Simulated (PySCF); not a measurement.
NQR parameters of SMILES B[O][SnH3], BH$_{5}$OSn

Bonds (- single, = double, # triple, : aromatic): B1-O2 1.337 Å, O2-Sn3 2.020 Å. B1 carries H4, H5; Sn3 carries H6, H7, H8.

Level of theory for the field gradients with picture change: PBE0/pcJ-1 (dyall-v2z on Sn), two-component X2C with spin–orbit coupling (screened-nuclear two-electron part), isolated molecule, Gaussian nuclear model, structure from PBE0-D3(BJ)/def2-SVP (PySCF integrals, density fitting).

Quadrupole moments (barn): 17O -0.02558, 11B 0.04059.

(1) Give Vzz, the asymmetry η and eQq/h.

(2) What do the heavy atoms' gradients become without picture change, and without relativity?

Results:

(1) 
```json
{"nucleus": "17O", "atoms": "O2", "Vzz (au)": "0.795", "η": "0.91", "eQq/h (MHz)": "-4.78"}
{"nucleus": "11B", "atoms": "B1", "Vzz (au)": "0.423", "η": "0.24", "eQq/h (MHz)": "4.04"}
```

(2) 
```
atoms  with picture change  without  non-relativistic
  Sn3                3.396    3.716             3.032
```

Vzz in au. Without picture change the untransformed operator acts on decoupled orbitals, whose amplitude near the nucleus is too large.

Time and hardware: of two timed runs behind this (PBE0/pcJ-1 Sn:dyall-v2z NMR shielding; inputs of 8 atoms), the shorter needed 22 s of wall time and the longer 74 s, on one thread of Arm Neoverse V2. The hosts were shared with other jobs.
